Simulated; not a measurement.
trans-Mn(H2O)2(malonaldehydate)2 (C6H10MnO6), relaxed as a sextet with UKS r2SCAN-D4/def2-SVP, starting from the GFN1-xTB geometry. Force threshold 0.03 eV/Å.

Another isomer (sextet) lies 0.28 eV lower at PBE0-D4/def2-TZVP; other spin states weren't run for this one.

Start:

Cartesian coordinates in Å:
```
C 1.390 2.625 0.260
C 1.760 2.835 -1.083
C 1.447 1.954 -2.114
C -1.433 -2.812 -0.685
C -1.749 -2.972 0.661
C -1.396 -2.044 1.659
Mn -0.005 -0.200 -0.655
O -1.871 1.105 0.039
O 1.859 -0.882 0.661
O 0.755 1.663 0.720
O 0.813 0.881 -2.026
O -0.809 -1.863 -1.209
O -0.776 -0.980 1.508
H -1.296 1.805 0.369
H -2.007 0.536 0.805
H 1.282 -1.271 1.328
H 1.995 0.021 0.970
H 1.713 3.419 0.962
H 2.318 3.730 -1.325
H 1.799 2.239 -3.121
H -1.771 -3.615 -1.364
H -2.297 -3.857 0.956
H -1.721 -2.315 2.684
```

```csv
step,energy (eV),largest force component (eV/Å),SCF passes
1,-49963.1485,1.373,23
2,-49963.3577,0.865,24
3,-49963.4575,0.353,25
4,-49963.4779,0.452,24
5,-49963.4819,0.584,23
6,-49963.5025,0.166,22
7,-49963.5041,0.068,24
8,-49963.5046,0.009,24
```

Force components are those of the run's own axes.

End:

```xyz
23

C     1.4325    2.6588    0.1705
C     1.7457    2.8052   -1.1861
C     1.4026    1.8656   -2.1835
C    -1.3863   -2.7703   -0.7890
C    -1.7416   -2.9968    0.5593
C    -1.4414   -2.1185    1.6075
Mn    0.0010   -0.0976   -0.3212
O    -1.8370    1.1566    0.1672
O     1.8315   -0.8589    0.8016
O     0.8089    1.6938    0.7165
O     0.7819    0.7837   -2.0274
O    -0.7653   -1.7821   -1.2558
O    -0.8219   -1.0103    1.5294
H    -1.3218    1.8824    0.5601
H    -2.0790    0.6194    0.9415
H     1.3123   -1.2490    1.5259
H     2.0615    0.0202    1.1498
H     1.7672    3.4792    0.8455
H     2.2905    3.7016   -1.4930
H     1.7183    2.1132   -3.2223
H    -1.6913   -3.5559   -1.5169
H    -2.2846   -3.9146    0.7984
H    -1.7837   -2.4258    2.6220
```

By distances, no bond broke or formed. The bond that changes most is Mn7–O10, from 2.44 to 2.22 Å (atoms count from 1).

No frequencies were taken in this run, so the end may be a saddle point.

It took 49 s on 2 threads of AMD EPYC 7R13 on a shared host and a share (18 GiB) of an NVIDIA H100 80GB HBM3, peak host memory 0.97 GiB.
